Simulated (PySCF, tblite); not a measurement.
Isomers of C3H15NOSi3, one GFN2-xTB conformer each. Single-point energies are computed at PBE0/pcSseg-1 (PySCF, gas phase, no added dispersion term), electronic only.

**Question.** Rank them by PBE0/pcSseg-1 energy, lowest first (kcal/mol).
A. `[CH3:1][CH2:2][SiH2:3][Si@:4]([CH3:5])([OH:6])[SiH2:7][NH2:8]` with C1–C2–Si3–Si4 -62°, C2–Si3–Si4–C5 -163°, Si3–Si4–O6–H 164°, Si3–Si4–Si7–N8 -65°, Si4–Si7–N8–H -176° and 46°
B. `[CH3:1][C@@H:2]([SiH3:3])[Si@:4]([NH2:5])([OH:6])[CH2:7][SiH3:8]` with C1–C2–Si4–N5 50°, C2–Si4–N5–H -60° and 75°, C2–Si4–O6–H 173°, C2–Si4–C7–Si8 -55°

**Answer.** B (0.0), A (11.7).

As drawn, the higher has an Si–Si bond, which the lower lacks. GFN2-xTB itself gives, in the same order: 0.0, 8.4. Both levels put the same isomer lowest.

**Question.** Which frontier levels, dipoles and rotational constants go with these structures?

**Answer.** 
```
                           SMILES  HOMO (eV, PBE0/pcSseg-1)  LUMO (eV)  dipole (D)       A, B, C (MHz)
C[C@@H]([SiH3])[Si@](N)(O)C[SiH3]                     -7.22       0.52        1.87  1291, 845.0, 667.1
       CC[SiH2][Si@](C)(O)[SiH2]N                     -7.06      -0.85        1.09  1243, 798.2, 670.7
```

**Question.** What happens when harmonic zero-point energies from GFN2-xTB frequencies are added?

**Answer.** 
```json
{"SMILES": "C[C@@H]([SiH3])[Si@](N)(O)C[SiH3]", "ZPE (kcal/mol)": "106.4", "electronic (kcal/mol)": "0.0", "with ZPE (kcal/mol)": "0.0"}
{"SMILES": "CC[SiH2][Si@](C)(O)[SiH2]N", "ZPE (kcal/mol)": "109.0", "electronic (kcal/mol)": "11.7", "with ZPE (kcal/mol)": "14.3"}
```

The zero-point energies span 2.6 kcal/mol. The order is unchanged.

Wall time of the runs with 23 atoms in the input: PBE0/pcSseg-1 NMR shielding in PySCF (2 runs), 57 s to 2.7 min each. They ran on one thread of Arm Neoverse V1 or Intel Xeon at 2.5 GHz. Each time covers all that its run computed. The hosts were shared with other jobs.
